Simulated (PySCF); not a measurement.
GeH, SMILES [GeH] (connectivity only; charge and spin as stated), charge +1, multiplicity 1. Atoms are numbered in the order given.

```xyz
2

Ge     0.0000     0.0000    -0.0481
H      0.0000     0.0000     1.5400
```
Charge +1, spin multiplicity 1.

Geometry: PBE0-D3(BJ)/def2-TZVPD. The multiplicity is an assumed one; other spin states were not compared.

Calculation: HF/def2-TZVPD run with PySCF.

Mulliken values depend strongly on the basis, most of all with diffuse functions as here. Atomic charges (e):

```tsv
atom	meta-Löwdin	IAO	Mulliken
Ge1	[?]	1.08	0.93
H2	[?]	-0.08	0.07
```

Question: Some entries are withheld; supply them. (Estimate from the structure and the level; the computed values follow.)

Answer: 
- Ge1, meta-Löwdin: 1.04
- H2, meta-Löwdin: -0.04
